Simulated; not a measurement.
AlMe2(AsH2) (C2H8AlAs), 12 atoms. Hardware: 4 threads of Arm Neoverse V2 on a shared host.

Task: How many basis functions does each of these runs have, and roughly what does it cost? ωB97X-V/def2-TZVP, charge 0 singlet, energy, from earlier orbitals; BLYP-D4/def2-TZVP, charge 0 singlet, energy, from earlier orbitals; PBE-D4/def2-TZVP, charge 0 singlet, energy, from earlier orbitals; r2SCAN-D4/def2-TZVP, charge 1 doublet at the geometry of the charge 0 singlet, energy, from earlier orbitals; PBE0-D4/def2-SVP, charge 1 doublet at the geometry of the charge 0 singlet, energy with a search over starts; CAM-B3LYP-D4/def2-TZVP, charge 0 singlet, energy, from earlier orbitals; HF/STO-3G, charge 0 singlet, energy; PBE0-D4/def2-TZVP, charge 1 doublet, energy, from earlier orbitals; r2SCAN-D4/def2-TZVP, charge 0 triplet at the geometry of the charge 0 singlet, energy, from earlier orbitals; PBE-D4/def2-SVP, charge 1 doublet, relaxation, 20 steps; PBE-D4/def2-SVP, charge 0 singlet, energy, from earlier orbitals; PBE-D4/def2-TZVP, charge 1 doublet, energy, from earlier orbitals.

Result: Other jobs shared the machine, so times can vary by a factor of up to 3. A dash marks memory too small to be measured apart from the calling script's.

```tsv
run	functions	fitting or Cholesky vectors	wall time	peak host memory (GiB)
HF/STO-3G, charge 0 singlet, energy	45	517	0.15 s	–
PBE-D4/def2-SVP, charge 0 singlet, energy, from earlier orbitals	118	1336	1 s	–
PBE-D4/def2-TZVP, charge 0 singlet, energy, from earlier orbitals	195	1344	1.8 s	–
BLYP-D4/def2-TZVP, charge 0 singlet, energy, from earlier orbitals	195	1344	2 s	–
CAM-B3LYP-D4/def2-TZVP, charge 0 singlet, energy, from earlier orbitals	195	1380	3 s	0.59
PBE-D4/def2-TZVP, charge 1 doublet, energy, from earlier orbitals	195	1344	3.1 s	–
PBE0-D4/def2-SVP, charge 1 doublet at the geometry of the charge 0 singlet, energy with a search over starts	118	1186	3.7 s	–
PBE0-D4/def2-TZVP, charge 1 doublet, energy, from earlier orbitals	195	1414	5 s	0.66
ωB97X-V/def2-TZVP, charge 0 singlet, energy, from earlier orbitals	195	1380	7.5 s	0.66
r2SCAN-D4/def2-TZVP, charge 0 triplet at the geometry of the charge 0 singlet, energy, from earlier orbitals	195	1344	9 s	–
r2SCAN-D4/def2-TZVP, charge 1 doublet at the geometry of the charge 0 singlet, energy, from earlier orbitals	195	1344	9 s	–
PBE-D4/def2-SVP, charge 1 doublet, relaxation, 20 steps	118	1336	27 s	–
```
